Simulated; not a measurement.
A set of 12 reactions (group exchange), with CCSD(T)/CBS values in kJ/mol:

| reaction | ΔE |
| --- | --- |
| `N[SiH2]BF` + `[InH3]` → `N[SiH2][InH2]` + `BF` | -56.6 |
| `C[Si](N)(N)[SiH3]` + `COC(F)F` → `CCOC(F)F` + `N[SiH](N)[SiH3]` | 34.1 |
| `[CH3][GaH][Se]C` + `[F][GeH3]` → `C[Se][GeH2][F]` + `[CH3][GaH2]` | 54.2 |
| `C=C([SiH3])[SiH2]O` + `BB` → `BB[SiH2]O` + `C=C[SiH3]` | -1.6 |
| `C[CH](C)[SnH3]` + `C[N](C)[InH2]` → `CC[N](C)[InH2]` + `C[CH2][SnH3]` | -9.0 |
| `C=C[B](C)[GaH][F]` + `C=CC=N` → `C=CB(C)C=N` + `C=[CH][GaH][F]` | -31.9 |
| `[F][InH][SeH]` + `[SeH][SnH3]` → `[SeH][SnH2][SeH]` + `[F][InH2]` | 29.8 |
| `[F][GeH2][CH2]Cl` + BH₃ → `B[CH2][GeH2][F]` + HCl | -108.0 |
| `CC(C)CCCl` + `CCOBS` → `CC(C)OBS` + `CCCCCl` | -11.9 |
| `S=[CH][SbH2]` + `C[C@@H]1O[C@H]1C` → `C[C@H]1O[C@@H]1[SbH2]` + `CC=S` | 5.8 |
| `C[CH](C)[SnH3]` + `FCOCS` → `SC[O][SnH3]` + `CC(C)CF` | -78.5 |
| `BS[SiH2][SiH2][SiH3]` + `[SiH3][GeH2][SiH3]` → `[SiH3][SiH2][SiH2][SiH2][GeH2][SiH3]` + `BS` | 32.7 |

Gas-phase electronic energies from the program, PBE0-D4/def2-TZVP geometries. CCSD(T)/CBS adds triple-zeta CCSD(T) − MP2 to the extrapolated MP2 energy (def2 sets, frozen cores). This one scheme is used for every species. DFT in def2-TZVPP. B3LYP here is the variant with VWN-RPA as its local correlation; programs differ in this. def2 core potentials past Kr. For Ga, Ge, In, Sb, Se, Sn outer-core shells are correlated without core-valence functions, which leaves a few kJ/mol of doubt a bond. Scalar relativity is left out up to krypton. One conformer a species, not always the lowest. Close contacts that the SMILES don't draw, and that count in the energies: H···B 1.34 Å in `BB[SiH2]O`.

**Question.** Give the mean, mean absolute and largest difference (level minus CCSD(T)/CBS, kJ/mol) for: r2SCAN-D4, PBE0-D4, ωB97X-V, ωB97M-V, B2PLYP, PBE, PBE0, B3LYP, SCS-MP2/def2-TZVPP, CCSD(T)/def2-TZVPP, HF/def2-QZVPP, HF/CBS(def2), MP2/CBS(def2), CCSD/CBS(def2). (An estimate is asked.)

**Answer.** The calculation gave: 
```json
{"level": "r2SCAN-D4", "mean": "-0.5", "mean absolute": "3.5", "largest": "-10.2"}
{"level": "PBE0-D4", "mean": "-0.6", "mean absolute": "4.3", "largest": "-11.7"}
{"level": "ωB97X-V", "mean": "1.8", "mean absolute": "3.7", "largest": "13.8"}
{"level": "ωB97M-V", "mean": "0.5", "mean absolute": "2.0", "largest": "-5.8"}
{"level": "B2PLYP", "mean": "2.1", "mean absolute": "3.2", "largest": "11.8"}
{"level": "PBE", "mean": "-1.4", "mean absolute": "6.5", "largest": "-27.8"}
{"level": "PBE0", "mean": "-0.4", "mean absolute": "4.5", "largest": "-14.4"}
{"level": "B3LYP", "mean": "2.7", "mean absolute": "4.9", "largest": "14.8"}
{"level": "SCS-MP2/def2-TZVPP", "mean": "2.6", "mean absolute": "3.8", "largest": "16.0"}
{"level": "CCSD(T)/def2-TZVPP", "mean": "1.2", "mean absolute": "2.3", "largest": "6.3"}
{"level": "HF/def2-QZVPP", "mean": "9.0", "mean absolute": "13.5", "largest": "86.2"}
{"level": "HF/CBS(def2)", "mean": "8.9", "mean absolute": "13.5", "largest": "86.2"}
{"level": "MP2/CBS(def2)", "mean": "-0.6", "mean absolute": "2.8", "largest": "-8.0"}
{"level": "CCSD/CBS(def2)", "mean": "1.1", "mean absolute": "1.7", "largest": "12.6"}
```

The largest T1 diagnostic in the set is 0.017, for `C[N](C)[InH2]` (customary mark 0.02).

CCSD(T)/CBS is a level of theory with its own doubt, and the functionals carry their triple-zeta basis error, so these figures describe this set and don't rank the functionals.

Wall times of runs on species here (2 to 20 atoms): PBE0-D4/def2-TZVPP single point (47 runs), 0.2 to 25 s each on 2 to 8 threads, plus one NVIDIA H100 GPU for 5 of the runs; B97M-V/def2-TZVPP single point (38 runs), 0.7 to 21 s each on 2 to 8 threads, plus one NVIDIA H100 GPU for 3 of the runs; wB97M-V/def2-TZVPP single point (47 runs), 0.8 to 34 s each on 2 to 8 threads, plus one NVIDIA H100 GPU for 5 of the runs; CCSD(T)/def2-QZVPP single point (7 runs), 0.95 to 46 s each on 2 threads, plus one NVIDIA H100 GPU for one of the runs; PBE0-D4/def2-TZVP relaxation (47 runs), 0.65 to 99 s each on 2 to 8 threads, plus one NVIDIA H100 GPU for 6 of the runs; PBE0-D4/def2-TZVP vibrational analysis (36 runs), 1.5 s to 5.1 min each on 2 to 8 threads, plus one NVIDIA H100 GPU for 2 of the runs. They ran on various AMD EPYC, Arm Neoverse and Intel Xeon processors (where recorded). Some hosts and some GPUs were shared with other jobs. The program was a development build.
